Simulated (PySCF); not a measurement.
Molfile (atoms numbered from 1):
```
C7H8
     RDKit          3D

 15 18  0  0  0  0  0  0  0  0999 V2000
   -1.0344   -0.9803   -0.1796 C   0  0  0  0  0  0  0  0  0  0  0  0
    0.4643   -1.1135   -0.0636 C   0  0  2  0  0  0  0  0  0  0  0  0
    1.0360    0.0037    0.7747 C   0  0  1  0  0  0  0  0  0  0  0  0
    1.1563    0.0525   -0.7265 C   0  0  2  0  0  0  0  0  0  0  0  0
    0.0817    1.1558   -0.7768 C   0  0  1  0  0  0  0  0  0  0  0  0
   -1.1316    0.5251   -0.1385 C   0  0  2  0  0  0  0  0  0  0  0  0
   -0.0386    1.1070    0.7245 C   0  0  1  0  0  0  0  0  0  0  0  0
   -1.4204   -1.3993   -1.1233 H   0  0  0  0  0  0  0  0  0  0  0  0
   -1.5636   -1.4570    0.6617 H   0  0  0  0  0  0  0  0  0  0  0  0
    0.9593   -2.0873   -0.0555 H   0  0  0  0  0  0  0  0  0  0  0  0
    1.8107   -0.1234    1.5316 H   0  0  0  0  0  0  0  0  0  0  0  0
    2.0420   -0.0297   -1.3572 H   0  0  0  0  0  0  0  0  0  0  0  0
    0.0529    2.0130   -1.4503 H   0  0  0  0  0  0  0  0  0  0  0  0
   -2.0908    1.0444   -0.1986 H   0  0  0  0  0  0  0  0  0  0  0  0
   -0.1788    1.9193    1.4383 H   0  0  0  0  0  0  0  0  0  0  0  0
  1  2  1  0
  2  3  1  0
  3  4  1  0
  4  5  1  0
  5  6  1  0
  6  7  1  0
  6  1  1  0
  4  2  1  0
  7  5  1  0
  7  3  1  0
  1  8  1  0
  1  9  1  0
  2 10  1  1
  3 11  1  1
  4 12  1  1
  5 13  1  6
  6 14  1  6
  7 15  1  1
M  END
```

[PySCF: GIAO PBE0/pcSseg-1 shieldings; geometry from PBE0-D3(BJ)/def2-SVP; one computed conformer; in vacuum; averaged over atoms made equivalent by symmetry, fast rotation or ring inversion; non-relativistic]

Scale: TMS for 13C (184.41 ppm), 1H (31.27 ppm) (reference shieldings calculated alike).

| atoms | nucleus | count | δ (ppm) |
| --- | --- | --- | --- |
| C3/C4/C5/C7 | 13C | 4 | ? |
| H11/H12/H13/H15 | 1H | 4 | ? |
| H8/H9 | 1H | 2 | 1.97 |
| H10/H14 | 1H | 2 | 1.10 |
| C2/C6 | 13C | 2 | 24.6 |
| C1 | 13C | 1 | 34.8 |

**Question.** Complete the table.

**Answer.** 
- C3/C4/C5/C7: 16.2 ppm, three-membered-ring carbon; carbons of three-membered rings are unusually shielded
- H11/H12/H13/H15: 1.37 ppm, hydrogen on a three-membered-ring carbon; cyclopropane-type protons are shielded by the ring

Shifts are as computed. Against solution values, carbons near 30 ppm lie about +2 ppm off and those near 130 ppm about +5 ppm. Of 1211 compounds with measured shifts, 218 miss one by over three times the rms of a fit or turn the order of signals round; such compounds aren't used in these exercises.

Time and hardware: the PBE0/pcSseg-1 NMR shielding run behind this (15 atoms in its input) took 28 s of wall time on one thread (processor not recorded).
